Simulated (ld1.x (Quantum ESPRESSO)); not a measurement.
francium: excitation energies, all-electron against TM

francium (Fr), norm-conserving Troullier–Martins (Kleinman–Bylander form), made with ld1.x (Quantum ESPRESSO) 7.5 (LDA (PZ), fully relativistic). Core [Rn], reference 6d0 7s1 7p0. Waves: 7s (bound): rc 4.10 bohr; 6d (bound, empty): rc 4.20 bohr; 7p (bound, empty): rc 3.50 bohr. Local part: the p channel. Core correction: none.

Open shells are filled in proportion to 2j + 1 (rel_dist='average').

Energies are relative to the spin-unpolarised reference configuration 6d0 7s1 7p0; without spin polarisation the order of configurations can differ from experiment. Not all tests gave a result: 1 of 4 tests not solved or not reliable. Left out of the table: 6d0 7s0 7p1 (solver errors, printed error +3.3 eV). The p channel is local and has no spin–orbit splitting in the pseudo-atom.

```json
{"valence configuration": "6d0 7s0.5 7p0", "charge": "+0.5", "ΔE all-electron (eV)": "1.628", "error AE − PS (meV)": "+23"}
{"valence configuration": "6d1 7s0 7p0", "charge": "0", "ΔE all-electron (eV)": "1.988", "error AE − PS (meV)": "+26"}
{"valence configuration": "6d0.5 7s0.5 7p0", "charge": "0", "ΔE all-electron (eV)": "0.999", "error AE − PS (meV)": "+6.1"}
```

Levels in the configuration 6d1 7s0 7p0:

```
   level  all-electron (eV)  pseudo (eV)
6d j=3/2             -0.710       -0.709
6d j=5/2             -0.625       -0.615
```

A Bessel basis up to 400 Ry misses an occupied level by 0.11 Ry, so cutoffs and ghosts were not judged.

The run behind this needed 1.9 s of wall time on one thread (processor not recorded).
